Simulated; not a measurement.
The numbers below are computed, except where a source is named.
Species: At8+. Configuration: [Xe] 4f14 5d9.

Code: a radial shooting solver on a logarithmic mesh with Libxc functionals. Model: non-relativistic Kohn-Sham, TPSS, spin-polarised, spherical densities, point nucleus; open shells are filled with parallel spins first (spin-orbit coupling, left out, can overturn this in heavy ions); meta-GGA in the generalised Kohn-Sham scheme; relativity is left out, which matters for an element this heavy.

Energy parts (eV):
total: -578374.56
kinetic: 578252.23
electron-nucleus: -1366819.27
Hartree: 220539.51
exchange-correlation: -10347.03

Orbitals (lengths in bohr, moments of r in powers of bohr; r(max) is where P^2 peaks; r(90%) holds 90 % of the orbital's charge):
| orbital | occ. | eigenvalue (eV) | <r^4> | r(max) | r(90%) | <r> |
|---|---|---|---|---|---|---|
| 1s down | 1 | -85312.13 | 4.509e-07 | 0.01182 | 0.0316 | 0.01780 |
| 1s up | 1 | -85312.13 | 4.509e-07 | 0.01182 | 0.0316 | 0.01780 |
| 2s up | 1 | -14592.19 | 0.00007161 | 0.06406 | 0.114 | 0.07473 |
| 2s down | 1 | -14592.03 | 0.00007161 | 0.06406 | 0.114 | 0.07473 |
| 2p up | 3 | -14072.93 | 0.00004465 | 0.04965 | 0.102 | 0.06309 |
| 2p down | 3 | -14072.81 | 0.00004465 | 0.04965 | 0.102 | 0.06309 |
| 3s up | 1 | -3622.025 | 0.002368 | 0.1741 | 0.273 | 0.1873 |
| 3s down | 1 | -3621.974 | 0.002368 | 0.1741 | 0.273 | 0.1873 |
| 3p up | 3 | -3373.446 | 0.002076 | 0.1634 | 0.265 | 0.1781 |
| 3p down | 3 | -3373.388 | 0.002076 | 0.1634 | 0.265 | 0.1781 |
| 3d up | 5 | -2911.062 | 0.001355 | 0.1280 | 0.239 | 0.1549 |
| 3d down | 5 | -2910.947 | 0.001355 | 0.1280 | 0.239 | 0.1549 |
| 4s up | 1 | -920.5966 | 0.04911 | 0.3841 | 0.579 | 0.4061 |
| 4s down | 1 | -920.5122 | 0.04910 | 0.3841 | 0.579 | 0.4061 |
| 4p up | 3 | -809.5049 | 0.05177 | 0.3819 | 0.588 | 0.4077 |
| 4p down | 3 | -809.4039 | 0.05176 | 0.3820 | 0.588 | 0.4077 |
| 4d up | 5 | -604.3151 | 0.05742 | 0.3716 | 0.606 | 0.4090 |
| 4d down | 5 | -604.1724 | 0.05738 | 0.3717 | 0.605 | 0.4090 |
| 4f up | 7 | -324.6016 | 0.07224 | 0.3235 | 0.640 | 0.4088 |
| 4f down | 7 | -324.4210 | 0.07202 | 0.3235 | 0.639 | 0.4087 |
| 5s up | 1 | -252.4782 | 1.015 | 0.8188 | 1.23 | 0.8733 |
| 5s down | 1 | -251.5489 | 1.014 | 0.8182 | 1.23 | 0.8728 |
| 5p up | 3 | -212.8397 | 1.287 | 0.8527 | 1.31 | 0.9208 |
| 5p down | 3 | -211.8795 | 1.287 | 0.8520 | 1.31 | 0.9206 |
| 5d up | 5 | -145.5269 | 2.355 | 0.9429 | 1.53 | 1.054 |
| 5d down | 4 | -144.5648 | 2.369 | 0.9426 | 1.53 | 1.055 |
| 6s up | 0 | -98.9379 | 17.42 | 1.721 | 2.50 | 1.799 |
| 6s down | 0 | -98.5232 | 17.58 | 1.726 | 2.51 | 1.804 |
| 6p up | 0 | -86.1959 | 23.93 | 1.864 | 2.71 | 1.946 |
| 6p down | 0 | -85.8512 | 24.15 | 1.868 | 2.72 | 1.951 |

The highest occupied level is 5d down at -144.56 eV. For comparison, the ionisation energy in NIST's Atomic Spectra Database is 149 eV (theoretical). In exact Kohn-Sham theory the highest level is minus the ionisation energy, but local and semilocal functionals leave it too shallow, through self-interaction and a potential that decays too fast; potentials with the right tail come closer. The spin density at the nucleus is -0.8527 e/bohr^3 (1s -0.0031, 2s -0.2496, 3s -0.1621, 4s 0.3435, 5s -0.7814).

Run time: the run behind this took 0.23 s of wall time on one thread (processor not recorded).
